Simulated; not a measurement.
Starting geometry of a relaxation: C2H11NSi2 (intended: SMILES C[SiH2]NC[SiH3]), flat 2D drawing with 0.05 A of noise.

```xyz
16

C      3.0597     0.5170    -0.0091
Si     1.5017    -0.2922    -0.0156
N      0.0205    -1.2380     0.0101
C     -1.5066    -0.2726     0.0933
Si    -3.0566     0.5886    -0.0882
H      3.5965    -0.3912     0.0384
H      2.5344     1.4597     0.0159
H      4.0126     1.0545    -0.0031
H      2.3420    -1.6593     0.0513
H      0.7077     0.9341    -0.0293
H      0.0286    -2.3239    -0.0179
H     -0.8642     0.5971    -0.0626
H     -2.0680    -1.3337    -0.0064
H     -2.2309     1.7695     0.0031
H     -3.7386    -0.7780     0.0404
H     -4.3387     1.3684    -0.0203
```
Charge 0, spin multiplicity 1.

Describe the outcome of relaxing it with PBE0/def2-TZVP, restricted as run.

After 31 energy evaluations the energy has fallen by 316.6 kcal/mol and the intended bonds are there. The end point (C1): minimum.

Final geometry:
```xyz
16

C      2.7611     0.4210     0.5636
Si     1.4720    -0.2856    -0.5842
N     -0.0755    -0.1804     0.1703
C     -1.3121    -0.5082    -0.5221
Si    -2.7859     0.3638     0.2691
H      2.8113    -0.1457     1.4972
H      2.5433     1.4634     0.8050
H      3.7485     0.3751     0.0977
H      1.8649    -1.6822    -0.9568
H      1.3824     0.4796    -1.8597
H     -0.1204    -0.3375     1.1659
H     -1.2410    -0.1580    -1.5585
H     -1.5064    -1.5900    -0.5851
H     -2.6730     1.8364     0.1053
H     -4.0647    -0.1030    -0.3341
H     -2.8043     0.0513     1.7262
```

Bonds are judged by distance (1.2 times the sum of covalent radii, 1.32 for bridging hydrogen, 1.5 where pieces are held stiffly; atoms across a flat four-ring of two O, N, S or halogen bridges, and doubly bridged s-block atoms, are not joined).

The first relaxation and Hessian took about 22 core-minutes (a rough figure).
